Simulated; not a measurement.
Species: Pa. Configuration: [Rn] 5f2 6d1 7s2.

All-electron calculation, Dirac Kohn-Sham, PBE, spin-unpolarised, spherical densities, finite nucleus; open shells are shared between the two j in proportion to 2j + 1; Fermi nuclear charge, rms radius 5.6995 fm. Program: a radial shooting solver on a logarithmic mesh with Libxc functionals.

Energy parts (eV):
| part | energy |
|---|---|
| total | -742500.54 |
| kinetic | 902877.41 |
| electron-nucleus | -1910268.32 |
| Hartree | 277648.95 |
| exchange-correlation | -12758.59 |

Orbitals (lengths in bohr, moments of r in powers of bohr):
orbital      occ.  eigenvalue (eV)       <r^4>   <1/r>
1s1/2           2        -112628.9   2.080e-07   120.1
2s1/2           2        -20948.88  0.00002838   30.30
2p1/2           2        -20212.53  0.00001626   30.28
2p3/2           4        -16587.57  0.00003017   22.50
3s1/2           2        -5267.559    0.001010   11.04
3p1/2           2        -4928.497   0.0008572   10.96
3p3/2           4        -4095.794    0.001346   8.903
3d3/2           4        -3549.384   0.0008546   8.806
3d5/2           6        -3379.405   0.0009730   8.386
4s1/2           2        -1331.693     0.02065   4.730
4p1/2           2        -1178.599     0.02107   4.623
4p3/2           4        -962.7661     0.03182   3.916
4d3/2           4        -716.3390     0.03370   3.735
4d5/2           6        -676.5111     0.03781   3.588
4f5/2           6        -353.0026     0.04148   3.315
4f7/2           8        -342.7364     0.04389   3.260
5s1/2           2        -292.8455      0.3822   2.087
5p1/2           2        -233.8894      0.4629   1.976
5p3/2           4        -183.6958      0.7059   1.716
5d3/2           4         -97.0791       1.237   1.491
5d5/2           6         -89.6729       1.406   1.437
5f5/2    0.857143          -2.6568       29.44  0.8629
5f7/2     1.14286          -1.9597       38.73  0.8343
6s1/2           2         -45.3548       9.410  0.8782
6p1/2           2         -28.5045       15.63  0.7750
6p3/2           4         -20.3586       27.01  0.6663
6d3/2         0.4          -2.6614       301.1  0.4046
6d5/2         0.6          -2.1992       401.5  0.3790
7s1/2           2          -4.1644       582.6  0.3030

The highest occupied level is 5f7/2 at -1.960 eV. Summed over all electrons, <r^2> = 107.3 bohr^2, which gives a Langevin (diamagnetic) susceptibility term of -85 x 10^-6 cm^3/mol.

Cost: the calculation behind this needed 0.2 s of wall time on one thread (processor not recorded).
